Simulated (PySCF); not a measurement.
In(Me)(OH)2(PH3) (CH8InO2P), SMILES P.[CH3][In]([OH])[OH] (of its parts, which are bonded in the computed structure), neutral, multiplicity 1.

Coordinates come from a r2SCAN-D4/def2-SVP optimisation. The def2 effective core potentials stand for the cores of In; spin–orbit coupling is left out. One conformer was computed; it need not be the lowest.

Two levels are set side by side: TDA-PBE/def2-SVPD (PySCF) and TDA-PBE0/def2-SVPD (PySCF). Vertical, same geometry. The lowest singlet is HOMO→LUMO 91 % with PBE and HOMO→LUMO 68 %, HOMO−1→LUMO 21 % with the other functional; states are paired by order. Differences are taken from unrounded values.

```tsv
quantity	TDA-PBE
lowest singlet excitation (eV)	4.62
lowest triplet excitation (TDA) (eV)	4.34
first bright state (f over 0.05) (eV)	5.59
its oscillator strength	0.11
```

Task: These are the TDA-PBE values. What does TDA-PBE0 give? (Estimate from the structure and the level; the computed values follow.)

Result: 
| quantity | TDA-PBE0 | TDA-PBE minus TDA-PBE0 |
|---|---|---|
| lowest singlet excitation (eV) | 5.63 | -1.01 |
| lowest triplet excitation (TDA) (eV) | 5.09 | -0.74 |
| first bright state (f over 0.05) (eV) | 5.63 | -0.03 |
| its oscillator strength | 0.06 | 0.05 |

A lower first singlet is the usual sign of a functional without exact exchange. Differences between two approximate levels are no errors against the true value.

Rough cost on one machine, each run with all the roots and properties that it gave: TDA-PBE0 against TDA-PBE about 2 times.
